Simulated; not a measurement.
Reactions of AlClH5NSi (`[SiH3][NH][AlH][Cl]`).

Isolated molecules relaxed with PBE0-D4/def2-TZVP; ΔE leaves out vibrations. CCSD(T)/CBS is the MP2 limit (def2-TZVPP, def2-QZVPP) plus CCSD(T) − MP2 in def2-TZVPP, frozen cores. This one scheme is used for every species. Double bonds are as drawn, so ΔE can hold a change between cis and trans. One conformer a species, not always the lowest.

**Question.** Order these by ΔE at CCSD(T)/CBS, lowest first. (Best estimate.)
A. `[SiH3][NH][AlH][Cl]` + `C=CC=S` → `C=C([SiH3])C=S` + `[NH2][AlH][Cl]`
B. `[SiH3][NH][AlH][Cl]` + `CC(C)(C)C` → `CC(C)(C)[CH2][AlH][Cl]` + `N[SiH3]`
C. `[SiH3][NH][AlH][Cl]` + `[CH3][Al]([SiH3])[SiH3]` → `[SiH3][Al]([SiH3])[SiH3]` + `C[NH][AlH][Cl]`
D. `[SiH3][NH][AlH][Cl]` + `B/C=C/O` → `B/C=C/O[SiH3]` + `[NH2][AlH][Cl]`
E. `[SiH3][NH][AlH][Cl]` + `[BH2][Al]([CH3])[CH3]` → `[CH3][Al]([CH3])[AlH][Cl]` + `BN[SiH3]`
F. `[SiH3][NH][AlH][Cl]` + `NC(O)O` → `OC(O)N[SiH3]` + `[NH2][AlH][Cl]`
G. `[SiH3][NH][AlH][Cl]` + `O[SiH2][SiH3]` → `O[SiH]([SiH3])[AlH][Cl]` + `N[SiH3]`
H. `[SiH3][NH][AlH][Cl]` + `C#N` → `N#[C][AlH][Cl]` + `N[SiH3]`

**Answer.** E (-70.6 kJ/mol), D (-21.1 kJ/mol), F (+13.2 kJ/mol), H (+43.1 kJ/mol), A (+66.0 kJ/mol), G (+105.2 kJ/mol), B (+117.6 kJ/mol), C (+126.2 kJ/mol).

Largest T1 diagnostic: 0.016, for `C=C([SiH3])C=S`.

Wall times of runs on species here: PBE0-D4/def2-TZVP vibrational analysis (14 runs), 3.6 s to 5.3 min each. They ran on 2 to 4 threads of various AMD EPYC and Arm Neoverse processors (where recorded), plus one NVIDIA H100 GPU for one of the runs. Some shared hosts and GPUs; development build.
